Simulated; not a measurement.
Results of a calculation; reference values are marked as such.
Pa4+, configuration [Xe] 4f14 5d10 5f1 6s1 6p6 7p1 (not the ground configuration). Code: a radial shooting solver on a logarithmic mesh with Libxc functionals. Model: scalar-relativistic Kohn-Sham, BLYP, spin-polarised, spherical densities, finite nucleus; open shells are filled with parallel spins first (spin-orbit coupling, left out, can overturn this in heavy ions); Fermi nuclear charge, rms radius 5.6995 fm.

Normalised radial functions P(r) = r R(r), r in bohr:

r	5d down
0.001206	0.0000
0.001415	0.0001
0.001648	0.0001
0.001934	0.0001
0.002269	0.0002
0.002642	0.0003
0.0031	0.0005
0.003638	0.0007
0.004235	0.0011
0.00497	0.0017
0.005832	0.0025
0.00679	0.0038
0.007968	0.0057
0.009276	0.0084
0.01089	0.0126
0.01277	0.0188
0.01487	0.0272
0.01745	0.0397
0.02048	0.0573
0.02384	0.0802
0.02798	0.1123
0.03283	0.1540
0.03822	0.2033
0.04485	0.2646
0.05222	0.3287
0.06128	0.3958
0.07191	0.4511
0.08372	0.4778
0.09824	0.4602
0.1153	0.3779
0.1342	0.2305
0.1575	0.0088
0.1834	-0.2385
0.2152	-0.4859
0.2525	-0.6518
0.294	-0.6735
0.345	-0.5171
0.4048	-0.1873
0.4713	0.2294
0.553	0.6800
0.649	1.0362
0.7555	1.2135
0.8866	1.2062
1.032	1.0468
1.211	0.7904
1.421	0.5224
1.655	0.3101
1.942	0.1545
2.279	0.0650
2.653	0.0239
3.113	0.0067
3.653	0.0015
4.253	0.0003
4.991	0.0000
5.811	0.0000
6.819	0.0000
8.002	0.0000
9.315	0.0000
10.93	0.0000

5d down: eigenvalue -137.37 eV, 2 radial nodes at r = 0.158, 0.435 bohr, <r> = 0.899 bohr, 90 % of the charge inside 1.31 bohr.

The run behind this took 0.36 s (wall time) on one thread (processor not recorded).
